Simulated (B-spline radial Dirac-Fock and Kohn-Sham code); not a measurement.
**Form factor and incoherent scattering function of Sg⁸⁴⁺**

System: seaborgium as Sg⁸⁴⁺, [Ar] 3d4 (predicted ground configuration).

Input of the calculation (task.json; shells as n, l, electrons):

```json
{"items": [{
  "Z": 106,
  "q": 84,
  "cfg": [[1, 0, 2], [2, 0, 2], [2, 1, 6], [3, 0, 2], [3, 1, 6], [3, 2, 4]],
  "A": 269,
  "rrms": 5.9666,
  "do": ["scatter"],
  "s": [0.0, 0.05, 0.1, 0.15, 0.2, 0.25, 0.3, 0.35, 0.4, 0.45, 0.5, 0.6, 0.7, 0.8, 0.9, 1.0, 1.1, 1.2, 1.4, 1.6, 1.8, 2.0, 2.5, 3.0, 3.5, 4.0, 5.0, 6.0],
  "pz": [0, 0.1, 0.2, 0.3, 0.4, 0.5, 0.6, 0.8, 1.0, 1.2, 1.4, 1.6, 1.8, 2.0, 2.5, 3.0, 4.0, 5.0, 7.0, 10.0, 15.0, 20.0, 30.0, 40.0, 60.0, 100.0],
  "hv_scatter": [2000, 5000, 10000, 17479.3, 30000, 200000, 500000, 1000000]
}]}
```

Launch: `python xray_run.py task.json out`

Calculated with a B-spline atomic structure program, using configuration-average Dirac-Fock orbitals. f₀ is the Fourier transform of the spherical electron density, S the Waller-Hartree incoherent function, and s = sin θ/λ. The electron scattering factor follows from the Mott-Bethe formula f_e = 0.023934 Å⁻¹·(Z − f₀)/s².

```
s (Å⁻¹)      f₀       S  f_e (Å)
      0  22.000   0.000        –
   0.05  21.996   0.004  804.218
    0.1  21.985   0.015  201.081
   0.15  21.967   0.033   89.389
    0.2  21.941   0.058   50.297
   0.25  21.908   0.091   32.203
    0.3  21.867   0.131   22.374
   0.35  21.820   0.177   16.447
    0.4  21.765   0.231   12.601
   0.45  21.703   0.292    9.963
    0.5  21.634   0.359    8.077
    0.6  21.476   0.512    5.619
    0.7  21.292   0.691    4.138
    0.8  21.082   0.893    3.176
    0.9  20.847   1.116    2.516
      1  20.590   1.360    2.044
    1.1  20.311   1.622    1.695
    1.2  20.012   1.900    1.429
    1.4  19.360   2.497    1.058
    1.6  18.648   3.137    0.817
    1.8  17.890   3.805    0.651
      2  17.098   4.487    0.532
    2.5  15.066   6.186    0.348
      3  13.099   7.782    0.247
    3.5  11.330   9.217    0.185
      4   9.831  10.476    0.144
      5   7.673  12.514    0.094
      6   6.395  14.046    0.066
```

f₀ starts at the number of electrons, 22, and has fallen to half at s ≈ 3.61 Å⁻¹. The sum of ⟨r²⟩ over the electrons is 0.2009 bohr². For an ion f_e diverges as s goes to zero, because of the net charge.
